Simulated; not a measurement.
Reactions of `CC[Si]Cl`.

Gas-phase electronic energies from the program, PBE0-D4/def2-TZVP geometries. CCSD(T)/CBS is the MP2 limit (def2-TZVPP, def2-QZVPP) plus CCSD(T) − MP2 in def2-TZVPP, frozen cores. This one scheme is used for every species, atoms too. Functionals use def2-TZVPP. No spin–orbit coupling; open shells (•) take unrestricted orbitals. Spin–orbit coupling would lower the free atoms: a little for C, Cl, Si. One conformer a species, not always the lowest.

```csv
reaction,HF/CBS(def2) (kJ/mol),r2SCAN-D4 (kJ/mol)
`CC[Si]Cl` → `C[Si]Cl` + `[CH2]` (triplet),273,401
`CC[Si]Cl` + CH₄ → `C[Si]Cl` + ethane,-13,-2
`CC[Si]Cl` → `C=C[SiH2]Cl`,-78,-54
`CC[Si]Cl` + `C#CCO` → `[SiH]Cl` + `C#CCOCC`,51,71
`CC[Si]Cl` → 2 C• + Cl• + 5 H• + Si•,2437,3260
`CC[Si]Cl` + H₂ → `CC[SiH]` + HCl,105,135
`CC[Si]Cl` + H₂O → `CC[Si]O` + HCl,-3,1
`CC[Si]Cl` + `C=C1N[SiH2]1` → `C=C1[SiH2]N1C` + `C[Si]Cl`,-3,3
`CC[Si]Cl` + `F[SiH2][SiH2]F` → `CC[Si]F` + `F[SiH2][SiH2]Cl`,-3,-3
`CC[Si]Cl` + `S[SiH2]S` → `CS[SiH2]S` + `C[Si]Cl`,-5,-8
```

Task: Give the CCSD(T)/CBS values in the same order. (Estimate.)

Result: Computed: 424, -3, -53, 70, 3255, 126, 3, 5, -4, -6 kJ/mol.

Largest T1 diagnostic: 0.014, for `C=C1N[SiH2]1`.

Wall times of runs on species here (2 to 14 atoms): PBE0-D4/def2-TZVPP single point (21 runs), 0.05 to 4.4 s each; PBE0-D4/def2-TZVP vibrational analysis (19 runs), 0.15 s to 3.2 min each. They ran on 2 to 4 threads of various AMD EPYC and Arm Neoverse processors (where recorded). Some hosts were shared, and the program was a development build.
